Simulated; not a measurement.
Ionisation ladder of arsenic, from As22+ to As32+. Each ion is in the ground configuration listed by NIST, and IE = E(next ion) - E(this ion), with E = 0 for the bare nucleus. Calculated with a radial shooting solver on a logarithmic mesh with Libxc functionals: Dirac Kohn-Sham, exchange-only PBE, spin-unpolarised, spherical densities, finite nucleus; open shells fill j = l - 1/2 first; Fermi nuclear charge, rms radius 4.0968 fm.

| species | configuration | IE, Delta-SCF (eV) | -e(HOMO) (eV) | HOMO | IE, NIST (eV) | kind | error (eV) |
|---|---|---|---|---|---|---|---|
| As22+ | [Ne] 3s1 | 957.48 | 934.86 | 3s1/2 | 956.79 | semi-emp. | +0.7 |
| As23+ | [Ne] | 2356.7 | 2291.3 | 2p3/2 | 2357 | semi-emp. | -0.2 |
| As24+ | [He] 2s2 2p5 | 2489.3 | 2422.6 | 2p3/2 | 2486 | semi-emp. | +3.3 |
| As25+ | [He] 2s2 2p4 | 2624.1 | 2556.3 | 2p3/2 | 2626 | semi-emp. | -1.9 |
| As26+ | [He] 2s2 2p3 | 2761.1 | 2692.2 | 2p3/2 | 2766 | semi-emp. | -4.9 |
| As27+ | [He] 2s2 2p2 | 2944.4 | 2873.4 | 2p1/2 | 2938 | semi-emp. | +6.4 |
| As28+ | [He] 2s2 2p1 | 3087.4 | 3015.7 | 2p1/2 | 3088 | semi-emp. | -0.7 |
| As29+ | [He] 2s2 | 3292.7 | 3233.5 | 2s1/2 | 3287 | semi-emp. | +5.7 |
| As30+ | [He] 2s1 | 3408.1 | 3351.3 | 2s1/2 | 3411.6 | theory | -3.5 |
| As31+ | [He] | 14509.7 | 14256.4 | 1s1/2 | 14447.7 | theory | +62.0 |
| As32+ | 1s1 | 14984.7 | 14759.6 | 1s1/2 | 15028.9 | theory | -44.2 |

Reference values: NIST Atomic Spectra Database (exp. = measured, semi-emp. = semi-empirical, theory = theoretical value adopted there). The ionisation energy per charge of the ion left behind rises most, in proportion, at As31+ ([He]), from 109.94 to 453.43 eV. Against the entries that are not theoretical the mean signed error is 0.0 % and the largest +0.2 %. Spin polarisation and multiplet splitting are left out, so open shells lie too high by an amount that depends on their filling.

Beside tabulated values, note that spin-unpolarised runs miss the spin-polarisation part of the exchange energy of open shells.

Time and hardware: 11 timed runs behind this took 0.02 to 0.04 s of wall time each (median 0.03 s), on one thread (processor not recorded).
